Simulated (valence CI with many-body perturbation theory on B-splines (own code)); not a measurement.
**E1 line list for Bk16+**

Method: valence CI with perturbative core correlation (CI+MBPT): three valence electrons over a frozen Dirac-Fock core [Xe] 4f14 5d10, radial functions for each j: 8 s, 8 p, 9 d, 9 f, 6 g, 3 h, 2 i, with the one-electron correlation potential Σ1, the two-electron term Σ2, the three-electron term Σ3, Breit, model QED; selected CI, second order for the rest (own B-spline code, finite nucleus).

No measured levels were compared; by estimate terms of the open shell hold to a few per cent of their energy, and close levels can change places; configurations with another count of f electrons can be misplaced by thousands of cm⁻¹. Core correlation moves these levels by up to 16000 cm⁻¹, and in measured spectra 5 to 20 % of such shifts remained as error; rates that hang on mixing are uncertain with them. The lowest computed level is not the ground level that NIST lists (2F°5/2, for many ions itself from theory).

Lines 101 to 150 of 219 in falling wavelength, among levels below 489050 cm⁻¹, chosen from the strongest by gf and those to the six lowest levels. Wavelengths and rates use the calculated energies, so an error of 5000 cm⁻¹ moves a line at 429.0 Å by 2.1 % and its rate by three times that or more. Electric multipoles are in the length gauge, E1 and E2 with the static RPA response of the core. Weak lines are less certain than strong ones. Lines between different terms over intervals too small for the method are left out, as are lines whose strength nearly cancels. Where a level lies close to another of its J and parity, the split of strength between their lines is uncertain. The highest levels of a list are the least certain.

Levels are named by their leading jj configuration (3d3/2^4 stands for four electrons in 3d with j = 3/2), which in mixed levels can hold well under half, so a name can repeat and another be missing. Letters in brackets count levels of one name in rising energy.

```tsv
λ vac (Å)	Upper	Lower	A (s⁻¹)	S (a.u.) with core polarisation	S without
429.0	(5f5/2^2 6p1/2) J=5/2	(5f5/2^2 6s) J=7/2	5.94e+08	1.39e-01	2.07e-01
429.0	(5f5/2 5f7/2 6p1/2) J=9/2 [a]	(5f5/2 5f7/2 6s) J=11/2 [a]	2.32e+09	9.03e-01	1.33e+00
428.9	(5f5/2 5f7/2 6p1/2) J=11/2	(5f7/2 6s 6p1/2) J=9/2	3.14e+08	1.47e-01	2.16e-01
428.7	(5f5/2 5f7/2 6p1/2) J=9/2 [b]	(5f7/2 6s 6p1/2) J=7/2 [b]	4.01e+08	1.56e-01	2.27e-01
428.2	(5f5/2^2 6s) J=3/2	(5f5/2 6s^2) J=5/2	7.16e+08	1.11e-01	1.66e-01
428.0	(5f5/2 6p1/2^2) J=5/2	(5f5/2^2 6s) J=3/2	2.63e+09	6.11e-01	9.03e-01
428.0	(5f5/2^3) J=9/2	(5f5/2^2 6s) J=9/2	1.93e+08	7.47e-02	1.10e-01
426.9	(5f5/2^2 6p1/2) J=7/2	(5f7/2 6s 6p1/2) J=7/2 [a]	8.35e+07	2.57e-02	3.84e-02
426.8	(5f5/2 5f7/2 6p1/2) J=7/2 [b]	(5f7/2 6s 6p1/2) J=7/2 [b]	1.60e+09	4.91e-01	7.33e-01
425.9	(5f5/2^2 6p1/2) J=5/2	(5f5/2 6s 6p1/2) J=3/2	2.99e+09	6.83e-01	1.01e+00
425.5	(5f5/2 5f7/2 6p1/2) J=7/2 [a]	(5f5/2^2 6s) J=5/2	4.90e+08	1.49e-01	2.19e-01
424.5	(5f7/2 6s 6p3/2) J=5/2 [a]	(6s^2 6p3/2) J=3/2	7.18e+06	1.63e-03	2.70e-03
424.3	(5f5/2^2 6p1/2) J=5/2	(5f5/2 6s 6p1/2) J=7/2	1.37e+09	3.11e-01	4.63e-01
423.8	(5f5/2^2 5f7/2) J=11/2	(5f5/2 5f7/2 6s) J=11/2 [a]	9.56e+08	4.31e-01	6.35e-01
423.7	(5f5/2^2 6p1/2) J=7/2	(5f5/2^2 6s) J=9/2	4.16e+09	1.25e+00	1.85e+00
423.1	(5f5/2^2 6s) J=5/2	(5f5/2 6s^2) J=5/2	4.64e+08	1.04e-01	1.55e-01
423.1	(5f5/2 5f7/2 6p1/2) J=9/2 [a]	(5f7/2 6s 6p1/2) J=9/2	1.18e+09	4.41e-01	6.49e-01
422.9	(5f5/2 5f7/2 6s) J=5/2 [a]	(5f7/2 6s^2) J=7/2	5.82e+08	1.30e-01	1.94e-01
422.5	(5f5/2^2 6p1/2) J=3/2	(5f5/2 6s 6p1/2) J=5/2 [b]	7.83e+08	1.17e-01	1.71e-01
422.4	(5f5/2 5f7/2 6p1/2) J=7/2 [a]	(5f7/2 6s 6p1/2) J=9/2	1.63e+09	4.85e-01	7.19e-01
421.1	(6s 6p1/2 6p3/2) J=3/2 [b]	(6s^2 6p3/2) J=3/2	1.16e+09	1.71e-01	2.58e-01
420.9	(5f5/2 5f7/2 6p1/2) J=9/2 [b]	(5f5/2 5f7/2 6s) J=11/2 [a]	1.63e+09	6.00e-01	8.88e-01
419.3	(5f5/2^3) J=9/2	(5f5/2^2 6s) J=7/2	1.69e+08	6.15e-02	9.07e-02
418.0	(5f5/2^2 5f7/2) J=11/2	(5f7/2 6s 6p1/2) J=9/2	1.24e+08	5.39e-02	7.93e-02
416.8	(5f5/2 5f7/2 6s) J=7/2 [b]	(5f7/2 6s^2) J=7/2	1.25e+09	3.58e-01	5.34e-01
416.7	(5f5/2 5f7/2 6p1/2) J=3/2	(5f5/2^2 6s) J=5/2	5.06e+08	7.23e-02	1.07e-01
416.3	(5f5/2 5f7/2 6p1/2) J=7/2 [b]	(5f5/2^2 6s) J=5/2	2.93e+08	8.35e-02	1.23e-01
415.2	(5f5/2^2 6p1/2) J=7/2	(5f5/2^2 6s) J=7/2	2.11e+09	5.96e-01	8.76e-01
415.0	(5f5/2 6p1/2^2) J=5/2	(5f7/2 6s 6p1/2) J=7/2 [a]	2.60e+08	5.51e-02	8.26e-02
414.8	(5f5/2^3) J=9/2	(5f5/2 6s 6p1/2) J=7/2	1.16e+08	4.09e-02	5.97e-02
414.6	(5f5/2 5f7/2 6p1/2) J=5/2	(5f5/2^2 6s) J=3/2	3.83e+08	8.08e-02	1.19e-01
413.4	(5f5/2 5f7/2 6p1/2) J=7/2 [b]	(5f7/2 6s 6p1/2) J=9/2	3.10e+09	8.65e-01	1.28e+00
412.8	(5f7/2 6s 6p1/2) J=7/2 [b]	(5f5/2 6s^2) J=5/2	7.80e+07	2.17e-02	3.21e-02
412.2	(5f5/2^2 6s) J=3/2	(6s^2 6p1/2) J=1/2	3.68e+07	5.09e-03	7.22e-03
411.8	(5f5/2 5f7/2 6p1/2) J=3/2	(5f5/2^2 6s) J=3/2	2.56e+08	3.52e-02	5.17e-02
411.0	(5f5/2 5f7/2 6s) J=5/2 [b]	(5f7/2 6s^2) J=7/2	1.36e+07	2.80e-03	4.23e-03
410.8	(5f5/2 5f7/2 6p1/2) J=11/2	(5f5/2^2 6s) J=9/2	5.88e+08	2.41e-01	3.53e-01
410.8	(5f5/2^2 6p1/2) J=7/2	(5f5/2 6s 6p1/2) J=7/2	2.28e+08	6.24e-02	9.35e-02
410.3	(5f5/2 5f7/2 6s) J=7/2 [a]	(5f5/2 6s^2) J=5/2	1.72e+06	4.70e-04	7.02e-04
409.6	(5f7/2 6s 6p1/2) J=5/2	(5f5/2 6s^2) J=5/2	1.21e+08	2.46e-02	3.68e-02
406.9	(5f5/2 6p1/2^2) J=5/2	(5f5/2 6s 6p1/2) J=5/2 [b]	7.64e+08	1.52e-01	2.27e-01
406.4	(5f7/2^2 6s) J=9/2	(5f7/2 6s^2) J=7/2	4.43e+07	1.47e-02	2.18e-02
405.5	(5f5/2 5f7/2 6p1/2) J=9/2 [a]	(5f5/2^2 6s) J=9/2	1.71e+08	5.64e-02	8.36e-02
404.9	(5f5/2 5f7/2 6p1/2) J=7/2 [a]	(5f5/2^2 6s) J=9/2	1.30e+08	3.42e-02	5.08e-02
403.9	(5f5/2 6p1/2^2) J=5/2	(5f5/2^2 6s) J=7/2	3.71e+08	7.25e-02	1.08e-01
402.3	(5f5/2 5f7/2 6p1/2) J=5/2	(5f7/2 6s 6p1/2) J=7/2 [a]	3.40e+08	6.56e-02	9.72e-02
401.8	(6s 6p1/2 6p3/2) J=1/2	(6s^2 6p3/2) J=3/2	3.87e+09	2.48e-01	3.74e-01
400.8	(5f5/2^2 5f7/2) J=11/2	(5f5/2^2 6s) J=9/2	2.77e+08	1.06e-01	1.55e-01
400.7	(5f5/2^2 6p1/2) J=5/2	(5f5/2 6s 6p1/2) J=5/2 [a]	1.11e+08	2.12e-02	3.17e-02
399.7	(5f5/2 6p1/2^2) J=5/2	(5f5/2 6s 6p1/2) J=7/2	2.20e+09	4.15e-01	6.19e-01
```

The run behind this took 3.8 min on one thread of Arm Neoverse V1. The host was shared, so the time is rough.
